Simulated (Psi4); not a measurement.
C4H3O, doublet, at a GFN2-xTB geometry.

Psi4 was given this input:
```
memory 2 GB

molecule mol {
0 2
O     0.003210    0.037124    1.100777
C    -0.004705    1.132784    0.306132
C     0.006077   -1.038904    0.290733
C    -0.006685    0.732466   -0.983357
C     0.000199   -0.672687   -1.022982
H    -0.008057    2.094604    0.774367
H     0.012330   -2.003975    0.757835
H     0.000727   -1.309578   -1.881567
}

set {
  basis def2-sv(p)
  reference uks
}

energy('pbe')
print_variables()
```

Give the <S^2> at the level PBE/def2-SV(P) run with Psi4.

0.756

Give the nuclear repulsion energy at the level PBE/def2-SV(P).

153.5176 Eh

What is the computed dipole moment (PBE/def2-SV(P))?

0.59 D

Predict the total energy from PBE/def2-SV(P).

-228.8775 Eh

Give the number of basis functions at the level PBE/def2-SV(P).

76

These values belong to the state on which the SCF converged, which isn't shown to be the lowest.

Roughly what does it cost on one core?

about 16 core-seconds (a rough figure).
